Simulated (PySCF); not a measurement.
Compound: Mo(CNH)(CO)5, C6HMoNO5 (singlet state).
Bonds: Mo1–C2, Mo1–C5, Mo1–C7, Mo1–C9, Mo1–C11, Mo1–C13, C2–N3, C5–O6, C7–O8, C9–O10, C11–O12, C13–O14. Hydrogens: H4 on N3.

Theory: PBE0-D3(BJ)/def2-SVP geometry optimisation, gas phase, def2 core potentials past Kr in PySCF 2.14.0.

Question: List the bond lengths and angles at this level.

Answer: 
| bond | length (pm) |
| --- | --- |
| Mo1–C2 | 209.4 |
| Mo1–C5 | 203.7 |
| Mo1–C7 and 3 like bonds | 204.8 |
| C2–N3 | 117.3 |
| N3–H4 | 100.1 |
| C5–O6 | 114.5 |
| C7–O8 and 3 like bonds | 114.3 |

Bonds in one row agree within 1 pm and their mean is given. A selection of angles:
| angle | degrees |
| --- | --- |
| C2–Mo1–C5 | 179.9 |
| C2–Mo1–C7 | 89.6 |
| C5–Mo1–C7 | 90.3 |
| C7–Mo1–C9 | 179.3 |
| C7–Mo1–C11 | 90.0 |
| Mo1–C2–N3 | 180.0 |
| C2–N3–H4 | 179.9 |
| Mo1–C5–O6 | 180.0 |
| Mo1–C7–O8 | 179.9 |

All 5 C–O bonds measure 1.143 to 1.145 Å. Mo1 (molybdenum bonded to 6 C) is octahedral (the three widest angles are 179.9°, 179.5° and 179.3°, the others run from 89.6° to 90.4°). The C–Mo distances run from 2.037 Å (Mo1–C5) to 2.094 Å (Mo1–C2), a spread of 0.057 Å.

Point group: C4v (every atom within 0.08 Å of its image). PBE0-D3(BJ)/def2-SVP frequencies: not computed here.

Timing: a run of the PBE0-D3(BJ)/def2-SVP geometry optimisation behind this (14 atoms in its input) took 6.8 min of wall time on one thread of Arm Neoverse V2, with a peak memory of 1.2 GiB. The host was shared with other jobs, which can slow a run.
